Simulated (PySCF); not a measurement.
Compound: C₄H₄Cl₃GaO₂.
Cartesian coordinates in Å at the PBE0-D3(BJ)/def2-SVP level; atoms count from 1:
```
atom  x, y, z in Å
Cl1    1.549    0.706   -1.773
C2     2.254   -0.151   -0.372
Cl3    3.054   -1.645   -0.935
Cl4    3.455    0.906    0.423
Ga5    0.825   -0.629    0.950
O6    -0.177    1.014    1.178
C7    -1.241    1.297    0.553
C8    -1.953    0.464   -0.313
C9    -1.571   -0.852   -0.582
O10   -0.556   -1.457   -0.125
H11    1.062   -1.376    2.286
H12   -1.637    2.311    0.736
H13   -2.859    0.849   -0.780
H14   -2.212   -1.451   -1.253
```

Level: PBE0/pcSseg-1 in PySCF, non-relativistic, on one gas-phase PBE0-D3(BJ)/def2-SVP geometry that isn't relaxed in the solvent. The solvent is an IEF-PCM continuum (cavity from Bondi-type radii × 1.2). Only the electrostatic response of the medium enters. Spin–orbit coupling is left out although an atom past zinc is present.

Gas phase at PBE0/pcSseg-1: HOMO -7.51 eV, LUMO -2.51 eV, dipole 4.57 D.

**Question.** What does the continuum do to the energy, the frontier levels and the dipole at PBE0/pcSseg-1 in cyclohexane and acetonitrile?

**Answer.** 
```tsv
solvent	ε	E(solvent) − E(gas) (kcal/mol)	polarisation term (kcal/mol)	distortion of the solute (kcal/mol)	HOMO (eV)	LUMO (eV)	dipole (D)
cyclohexane	2.017	-2.33	-2.46	0.13	-7.46	-2.33	5.02
acetonitrile	35.69	-5.84	-6.64	0.80	-7.38	-2.14	5.66
```

Polarisation term: ½ Σ q·V over the induced surface charges. Distortion: the rise of the solute's own energy as its density leaves the gas-phase optimum. From cyclohexane to acetonitrile the lowering changes by a factor 2.51, Onsager's factor (ε − 1)/(2ε + 1) by 2.37 and ε itself by 17.7.

**Question.** Which radius a makes the point-dipole formula ΔE = −[(ε − 1)/(2ε + 1)]·μ²/a³ give the value in acetonitrile, with the gas-phase dipole?

**Answer.** μ = 1.797 au and |ΔE| = 0.00931 Eh give a = 2.91 Å; the farthest nucleus lies 3.60 Å from the centroid of the nuclei, so such a sphere wouldn't even hold the nuclei. The formula assumes a rigid point dipole at the centre of a sphere.

**Question.** Give the dipole vector in the frame of the coordinates (D, pointing from negative to positive charge), gas and acetonitrile.

**Answer.** Gas (-4.51, 0.74, -0.09), solvent (-5.58, 0.93, -0.14). Its length changes by +24 % and its direction by less than 1°.

**Question.** Which ESP-fitted charges (PBE0/pcSseg-1) respond most in acetonitrile (means over atoms taken as equivalent)?

**Answer.** 
| atoms | environment | gas (e) | solvent (e) | change |
| --- | --- | --- | --- | --- |
| Ga5 | gallium bonded to C, 2 O and H | +0.818 | +0.904 | +0.086 |
| O6/O10 | oxygen bonded to C and Ga | -0.463 | -0.514 | -0.051 |
| C2 | CCl3 carbon | -0.589 | -0.634 | -0.045 |
| C7/C9 | carbon bonded to C, O and H | +0.520 | +0.555 | +0.035 |
| C8 | alkene CH carbon | -0.708 | -0.729 | -0.021 |
| H13 | vinylic hydrogen | +0.218 | +0.239 | +0.021 |
| H11 | hydrogen on gallium | -0.162 | -0.181 | -0.019 |
| H12/H14 | hydrogen on carbon | +0.062 | +0.075 | +0.013 |
| Cl1/Cl3/Cl4 | chlorine of a CCl3 group | +0.061 | +0.057 | -0.004 |

**Question.** How do the nuclear quadrupole coupling constants eQVzz/h respond in acetonitrile?

**Answer.** 
```csv
nucleus,Q (barn),gas (MHz),solvent (MHz),η gas,η solvent
35Cl at Cl1,-0.0817,-78.91,-78.74,0.00,0.01
35Cl at Cl3,-0.0817,-79.17,-78.31,0.01,0.00
35Cl at Cl4,-0.0817,-79.15,-78.31,0.01,0.00
69Ga at Ga5,0.171,-81.49,-78.38,0.80,0.81
17O at O6,-0.0256,7.42,7.19,0.86,0.92
17O at O10,-0.0256,7.43,7.20,0.86,0.92
```

The run took 1.8 min wall on an Arm Neoverse N1 with one thread, no GPU, shared host with 64 logical CPUs at a one-minute load of 61, and the process peaked at 1.2 GiB of memory. This is the whole shielding run at PBE0/pcSseg-1 in acetonitrile, SCF included.
